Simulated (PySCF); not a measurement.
Screening by computed properties: pick the candidate that meets the target.

Species are written as SMILES; each is one conformer at its optimised geometry, gas phase, non-relativistic unless stated. Electronic properties by PySCF.

The conformers computed, where there is a choice (atom-mapped SMILES and torsion angles):
- `[CH3:1][O:2][CH2:3][C:4]1=[CH:5][CH2:6][O:7][CH2:8]1`: C1–O2–C3–C4 68°, O2–C3–C4–C5 -121°
- `[CH3:1]/[CH:2]=[CH:3]/[CH2:4][O:5][C:6]([CH3:7])=[O:8]`: C2–C3–C4–O5 -5°, C3–C4–O5–C6 94°, C4–O5–C6–C7 180°
- `[CH3:1][C@H:2]([NH:3][SiH3:4])[C:5]([F:6])([F:7])[F:8]`: C1–C2–N3–Si4 152°, C1–C2–C5–F6 66°
- `[CH3:1][S:2][CH2:3][PH+:4]([CH3:5])[CH3:6]`: C1–S2–C3–P4 158°, S2–C3–P4–C5 -66°
- `[CH3:1][O:2][SiH2:3]/[CH:4]=[CH:5]/[SiH2:6][NH2:7]`: C1–O2–Si3–C4 -57°, O2–Si3–C4–C5 155°, C4–C5–Si6–N7 160°, H–N7–Si6–C5 -47°, H–N7–Si6–C5 175°
- `[CH2:1]=[C:2]([CH3:3])[SiH2:4][NH:5][SiH2:6][OH:7]`: C1–C2–Si4–N5 -17°, C2–Si4–N5–Si6 169°, Si4–N5–Si6–O7 27°, H–O7–Si6–N5 46°

Task: Wanted: static isotropic polarisability above 80 au (B3LYP/def2-SVPD) and HOMO energy below -9 eV (B3LYP/def2-SVPD), at GFN2-xTB geometries. Which candidate meets both?
A. `C[C@H](N[SiH3])C(F)(F)F`
B. `C1C=C(CO1)COC`
C. `C[PH+](CSC)C`
D. `C/C=C/COC(C)=O`

Result: C. Computed values:
```
                species  static isotropic polarisability  HOMO energy
C[C@H](N[SiH3])C(F)(F)F                          74.0 au     -7.15 eV
          C1C=C(CO1)COC                          79.0 au     -6.66 eV
         C/C=C/COC(C)=O                          80.8 au     -7.03 eV
           C[PH+](CSC)C                          88.1 au    -10.46 eV
```

Task: Wanted: electronic spatial extent ⟨r²⟩ about the centre of nuclear charge between 1200 bohr² and 1250 bohr² (B3LYP/def2-SVPD) and lowest triplet excitation (Tamm–Dancoff) above 4.4 eV (TDA B3LYP/def2-SVPD), at GFN2-xTB geometries. Which candidate meets both?
A. `FC(F)([C@@H](N[SiH3])C)F`
B. `C/C=C/COC(C)=O`
C. `CO[SiH2]/C=C/[SiH2]N`
D. `CSC[PH+](C)C`
E. `COCC1=CCOC1`

Result: A. Computed values:
```
                 species  electronic spatial extent ⟨r²⟩ about the centre of nuclear charge  lowest triplet excitation (Tamm–Dancoff)
             COCC1=CCOC1                                                         1082 bohr²                                   4.31 eV
            CSC[PH+](C)C                                                         1129 bohr²                                   4.65 eV
FC(F)([C@@H](N[SiH3])C)F                                                         1237 bohr²                                   5.78 eV
          C/C=C/COC(C)=O                                                         1260 bohr²                                   4.52 eV
    CO[SiH2]/C=C/[SiH2]N                                                         2103 bohr²                                   4.07 eV
```

Task: Wanted: HOMO–LUMO gap below 6.6 eV (B3LYP/def2-SVPD) and smallest rotational constant below 0.6 GHz (GFN2-xTB), at GFN2-xTB geometries. Which candidate meets both?
A. `COCC1=CCOC1`
B. `C=C(C)[SiH2]N[SiH2]O`
C. `CO[SiH2]/C=C/[SiH2]N`
D. `C/C=C/COC(C)=O`

Result: C. Computed values:
```
             species  HOMO–LUMO gap  smallest rotational constant
CO[SiH2]/C=C/[SiH2]N        5.99 eV                     0.536 GHz
         COCC1=CCOC1        6.43 eV                     1.192 GHz
C=C(C)[SiH2]N[SiH2]O        6.69 eV                     0.673 GHz
      C/C=C/COC(C)=O        6.97 eV                     1.009 GHz
```

Time and hardware: 6 timed runs behind this (TDDFT B3LYP/def2-SVPD; inputs of 16 to 18 atoms) took 24 s to 2.8 min of wall time each (median 92 s), on one thread of various Arm Neoverse and Intel Xeon processors. The hosts were shared with other jobs.
